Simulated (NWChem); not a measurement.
Species: C2H9BS; SMILES of its parts CBC.S

```xyz
13

B     -0.0043    -0.6461     0.4688
H      0.0026    -0.4832     1.6947
C      1.3697    -1.2296    -0.1376
H      1.4365    -2.2984     0.1638
H      2.2933    -0.7437     0.2417
H      1.4077    -1.2217    -1.2498
C     -1.3824    -1.1936    -0.1499
H     -1.4853    -2.2664     0.1278
H     -1.4123    -1.1592    -1.2621
H     -2.2948    -0.6874     0.2327
S      0.1126     1.4036     0.0062
H     -0.1288     1.4137    -1.3408
H     -1.1625     1.8064     0.2806
```
Atoms are numbered in this order, from 1.

Results from NWChem. Pople sets run with spherical d functions. Geometry: optimised at PBE-D3(BJ)/def2-SVP. Vzz is the largest principal value of the second derivative of the potential at the nucleus (NWChem prints the opposite sign); η is the asymmetry. Non-relativistic.

Q: What does the run give for PBE/6-31G*? Quantities: Vzz B1 (a.u.); η B1; Vzz S11 (a.u.); η S11.

A: 
| Quantity | Result |
|---|---|
| Vzz B1 (a.u.) | 0.335 |
| η B1 | 0.07 |
| Vzz S11 (a.u.) | -2.045 |
| η S11 | 0.54 |
